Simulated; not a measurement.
Results of a calculation; reference values are marked as such.
Lu III, 69 electrons, occupied as [Kr] 4d10 4f14 5s2 5p5.5 6s1 5d0.5 (fractional occupations, a model configuration). Code: a radial shooting solver on a logarithmic mesh with Libxc functionals. Model: scalar-relativistic Kohn-Sham, SCAN, spin-polarised, spherical densities, finite nucleus; open shells are filled with parallel spins first (spin-orbit coupling, left out, can overturn this in heavy ions); meta-GGA in the generalised Kohn-Sham scheme; Fermi nuclear charge, rms radius 5.37 fm.

Normalised radial functions P(r) = r R(r), r in bohr:

r          4f up  4f down
0.002025  0.0000   0.0000
0.003195  0.0000   0.0000
0.005041  0.0000   0.0000
0.007891  0.0000   0.0000
0.01245   0.0001   0.0001
0.01964   0.0007   0.0007
0.03099   0.0036   0.0036
0.04851   0.0159   0.0159
0.07653   0.0633   0.0636
0.1207    0.2096   0.2104
0.189     0.5269   0.5289
0.2982    0.9686   0.9720
0.4704    1.1957   1.1996
0.7422    0.9785   0.9800
1.162     0.5685   0.5662
1.833     0.2295   0.2245
2.892     0.0599   0.0546
4.526     0.0081   0.0063
7.141     0.0003   0.0002

4f up: eigenvalue -28.842 eV, 0 radial nodes, <r> = 0.717 bohr, 90 % of the charge inside 1.23 bohr. 4f down: eigenvalue -28.592 eV, 0 radial nodes, <r> = 0.711 bohr, 90 % of the charge inside 1.22 bohr.

Empty levels of this run are not shown, since the potential may be unsettled where no density lies.

The calculation behind this took 0.57 s (wall time) on one thread of Arm Neoverse N1. The host was shared, so the time is rough.
